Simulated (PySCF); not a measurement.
Where the electron goes

C5H8NP.
Geometry (GFN2-xTB, Å), atoms numbered from 1 in this order:
```xyz
15
C5H8NP angstrom
C      2.6548   -0.0821   -0.0169
C      1.2189    0.3134   -0.1399
C      0.1664   -0.4932    0.1795
N     -1.0480    0.0817   -0.0141
C     -2.2866   -0.5941    0.2612
C     -0.9565    1.3421   -0.4867
P      0.6530    1.8905   -0.7201
H      3.1798    0.5881    0.6626
H      2.7385   -1.0991    0.3620
H      3.1518   -0.0277   -0.9848
H      0.2162   -1.5007    0.5554
H     -2.3740   -1.4967   -0.3489
H     -3.1210    0.0667    0.0330
H     -2.3405   -0.8799    1.3146
H     -1.8571    1.8989   -0.6787
```

The calculation used TDDFT B3LYP/def2-SVPD, vertical, gas phase, core orbitals frozen in the response in PySCF. GFN2-xTB frequencies show an imaginary mode (26i cm⁻¹), so this geometry is no minimum at that level.

Frontier orbitals with the atoms that hold most of them (Löwdin shares over 4%, at most four atoms; ? is withheld):

```tsv
orbital	ε (eV)	atoms
HOMO-3	-9.11	P7 25%, C6 21%, C2 19%, C1 15%
HOMO-2	-7.28	P7 66%, C2 13%, C6 9%, C3 4%
HOMO-1	-6.40	C2 30%, C3 19%, N4 16%, C6 11%
HOMO	-5.93	?
LUMO	?	?
LUMO+1	0.27	C5 33%, H14 11%, H12 10%, H13 10%
LUMO+2	0.62	C2 25%, C3 24%, P7 12%, H11 9%
```

(1) Which atoms hold the LUMO, and with what shares?

(2) Which atoms hold the HOMO, and with what shares?

(3) What is the LUMO energy, and the HOMO–LUMO gap?

Results:

(1) P7 (bonded to 2 C) 34%; C6 (bonded to N, P and H) 28%; N4 (bonded to 3 C) 16%; C2 (bonded to 2 C and P) 8%. By element: carbon 37% or more, phosphorus 34%, nitrogen 16%.

(2) P7 (bonded to 2 C) 37%; C6 (bonded to N, P and H) 25%; N4 (bonded to 3 C) 13%; C3 (bonded to C, N and H) 11%. By element: phosphorus 37%, carbon 36% or more, nitrogen 13%.

(3) ε(LUMO) = -0.27 eV; the gap is 5.66 eV (0.2080 hartree).

The HOMO–LUMO gap is 5.66 eV. Where does the response calculation put the lowest singlet, and from which orbitals?

S1 is at 5.33 eV (f = 0.021), 0.33 eV below the gap, made of HOMO-1→LUMO (67%), HOMO→LUMO+2 (26%). Its leading pair isn't HOMO and LUMO; the energies of that pair differ by 6.13 eV. Without the coupling terms of the response equations the lowest excitation would equal the gap.

One configuration dominates each of S2, S3, S4 and S6. Which, and how do the shares of the two leading atoms of either orbital change from the occupied to the empty one?

- S2 (5.40 eV, f 0.0071), HOMO→LUMO+1 (97%): P7 37% → at most 11%, C6 25% → at most 11%, C5 at most 11% → 33%, H14 at most 11% → 11%
- S3 (5.43 eV, f 0.097), HOMO→LUMO (84%): P7 37% → 34%, C6 25% → 28%
- S4 (5.85 eV, f 0.0052), HOMO-1→LUMO+1 (93%): C2 30% → at most 11%, C3 19% → at most 11%, C5 at most 11% → 33%, H14 at most 11% → 11%
- S6 (6.00 eV, f 0.013), HOMO-2→LUMO (92%): P7 66% → 34%, C2 13% → 8%, C6 9% → 28%

Run time: the TDDFT B3LYP/def2-SVPD run behind this (15 atoms in its input) took 37 s on one thread of Arm Neoverse V1, with a peak memory of 0.82 GiB. The host was shared with other jobs.
